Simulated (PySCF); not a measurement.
Species: C₈H₁₆GaN.
Structure used (PBE0-D3(BJ)/def2-SVP), in Å, numbered top down from 1:
```
atom  x, y, z in Å
C1    -3.2678   -0.5903   -0.0042
C2    -3.0848    0.3619   -1.2061
C3    -1.8561    1.2122   -0.8347
N4    -1.1311    0.4063    0.1237
Ga5    0.6595    0.1056    0.1814
C6     2.1526    0.7672   -0.9408
C7     3.3468    0.3402   -0.0722
C8     3.0912   -1.0129    0.6190
C9     1.7620   -1.0111    1.3906
C10   -2.1412   -0.1963    0.9665
H11   -4.2605   -0.5019    0.4619
H12   -3.1492   -1.6375   -0.3200
H13   -2.8918   -0.2093   -2.1263
H14   -3.9713    0.9864   -1.3918
H15   -2.1917    2.1653   -0.3747
H16   -1.2299    1.4755   -1.7009
H17    2.1510    1.8432   -1.1684
H18    2.1579    0.2340   -1.9081
H19    3.5141    1.1022    0.7113
H20    4.2844    0.2923   -0.6526
H21    3.9463   -1.2683    1.2683
H22    3.0564   -1.7977   -0.1591
H23    1.3834   -2.0234    1.5956
H24    1.8729   -0.5080    2.3676
H25   -1.7399   -1.0472    1.5381
H26   -2.5280    0.5373    1.7049
```

Computed at PBE0/pcSseg-1 (PySCF, non-relativistic), with Q(14N) = 0.02044 b, Q(69Ga) = 0.171 b: N4, 14N (I = 1): χzz = -4.473 MHz, η = 0.434; Ga5, 69Ga (I = 3/2): χzz = 124.8 MHz, η = 0.028.

Task: Where would the pure quadrupole (NQR) lines of 14N at N4 fall for the rigid, isolated species?

Result: From ν± = (3/4)|χ|(1 ± η/3) and ν0 = |χ|η/2: ν+ 3.840 MHz, ν− 2.870 MHz, ν0 0.971 MHz (nitrogen bonded to 2 C and Ga).

Task: Find the zero-field quadrupole resonance frequencies of 69Ga at Ga5.

Result: From ν = (|χ|/2)√(1 + η²/3): ν = 62.39 MHz (gallium bonded to 2 C and N).

In a crystal, neighbours and librations shift these lines. The calculation is non-relativistic, for gallium too. With so small a basis the couplings can be 20 % off.

One conformer stands for the species.

Time and hardware: the PBE0/pcSseg-1 NMR shielding run behind this (26 atoms in its input) took 99 s of wall time on one thread of Arm Neoverse V1, with a peak memory of 1.4 GiB. The host was shared with other jobs, which can slow a run.
